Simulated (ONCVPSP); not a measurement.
# What the settings do to the ONCV potential of plutonium

Base potential:

Pu (Z = 94), optimised norm-conserving Vanderbilt (ONCV), made with ONCVPSP 4.0.1 (LDA (Perdew-Wang 92), scalar-relativistic). Core [Xe] 4f14 5d10, reference 5f6 6s2 6p6 7s2. Waves: 6s+7s: rc 2.35 bohr, ncon 4, nbas 8, qcut 5.2 1/bohr, 2 projectors; 6p: rc 2.55 bohr, ncon 3, nbas 6, qcut 4.6 1/bohr, 2 projectors, debl 2.3 Ha; d scattering state at 0.13 Ha: rc 2.45 bohr, ncon 3, nbas 7, qcut 3.7 1/bohr, 2 projectors, debl 1.2 Ha; 5f: rc 1.60 bohr, ncon 4, nbas 8, qcut 12.3 1/bohr, 2 projectors, debl 1.9 Ha. Local part: polynomial inside 1.15 bohr (lpopt 5, dvloc0 1 Ha). Core correction: Teter function, fcfact 3.5, rcfact 1.65.

In the d channel the program set the typed energies aside and used 0.050, 1.250 Ha.

Cutoffs, loose and tight: the cutoffs (Ha) at which the residual kinetic energy of the hardest occupied pseudo-wave falls to 1 and 0.1 mHa per electron. They do not see the model core or the augmentation charge, which bear on the density cutoff. Test errors are all-electron minus pseudo excitation energies from the reference, over the configurations 5f6 6s2 6p6 7s1; 5f6 6s2 6p6 7s0; 5f5 6s2 6p6 7s0; 5f5 6s2 6p6 6d1 7s2. A dash means not determined; rows that change the core or the reference have their own tests. The largest error is taken over the tests solved by every variant that gives reliable tests at all: 5f5 6s2 6p6 6d1 7s2; 5f6 6s2 6p6 7s0; 5f6 6s2 6p6 7s1.

A true bound ghost makes a file unfit for plane-wave use even where its test errors are small: the radial tests pick states by their node count and pass the ghost by.

| change | outcome | cutoff, loose | cutoff, tight | bound ghosts | GHOST(+) flags above zero | largest test error (meV) |
| --- | --- | --- | --- | --- | --- | --- |
| base | generated, projector energies reset by the program | 50 Ha | 57 Ha | s, p | d | +43 |
| s: qcut 7.7; p: qcut 6.8; d: qcut 5.5; f: qcut 18.2 | failed: ERROR pspot: first pseudo wave function has node, program will stop | – | – | – | – | – |
| functional PBEsol | generated, projector energies reset by the program | 50 Ha | 58 Ha | s, p | d | +42 |
| core [Xe] 4f14, valence charge 26; reference 5d10 5f6 6s2 6p6 7s2; waves now 6s+7s: rc 1.85 bohr, ncon 4, nbas 9, qcut 6 1/bohr, 2 projectors; 6p: rc 0.90 bohr, ncon 4, nbas 7, qcut 10.7 1/bohr, 3 projectors, debl 1.5 Ha; 5d: rc 1.15 bohr, ncon 3, nbas 7, qcut 15.6 1/bohr, 2 projectors, debl 1.6 Ha; 5f: rc 1.75 bohr, ncon 4, nbas 8, qcut 9.6 1/bohr, 1 projector; local potential polynomial inside 0.60 bohr (lpopt 4, dvloc0 -1 Ha) | failed: ERROR pspot: first pseudo wave function has node, program will stop | – | – | – | – | – |
| p: debl 4.45 | generated, projector energies reset by the program | 50 Ha | 57 Ha | s | p, d | +39 |
| s: qcut 5.3 | generated, projector energies reset by the program | 50 Ha | 57 Ha | s, p | d | +43 |
| all radii but the core radius scaled by about 0.88 (s 2.06, p 2.24, d 2.16, f 1.40 bohr); local potential polynomial inside 1.02 bohr (lpopt 5, dvloc0 1 Ha) | generated, projector energies reset by the program | 56 Ha | 63 Ha | s, p | d | +16 |
| d: rc 1.98 | generated, projector energies reset by the program | 50 Ha | 57 Ha | s, p | d | +40 |

(1) What comes out with this change to the base: local potential polynomial inside 1.55 bohr (lpopt 4, dvloc0 4 Ha)?

(2) What comes out with this change to the base: f: rc 1.56?

(3) What comes out with this change to the base: local potential polynomial inside 1.15 bohr (lpopt 5, dvloc0 -2 Ha)?

Results:

(1) outcome: generated, projector energies reset by the program; cutoff, loose: 50 Ha; cutoff, tight: 57 Ha; bound ghosts: none; GHOST(+) flags above zero: s; largest test error (meV): +38.

(2) outcome: generated, projector energies reset by the program; cutoff, loose: 51 Ha; cutoff, tight: 58 Ha; bound ghosts: s, p; GHOST(+) flags above zero: d; largest test error (meV): +42.

(3) outcome: generated, projector energies reset by the program; cutoff, loose: 50 Ha; cutoff, tight: 57 Ha; bound ghosts: s, p; GHOST(+) flags above zero: d; largest test error (meV): +35.

Run times: 11 timed runs behind this (2 unconverged or failed) lasted 0.42 to 12 s of wall time each (median 9.7 s), on one thread (processor not recorded).
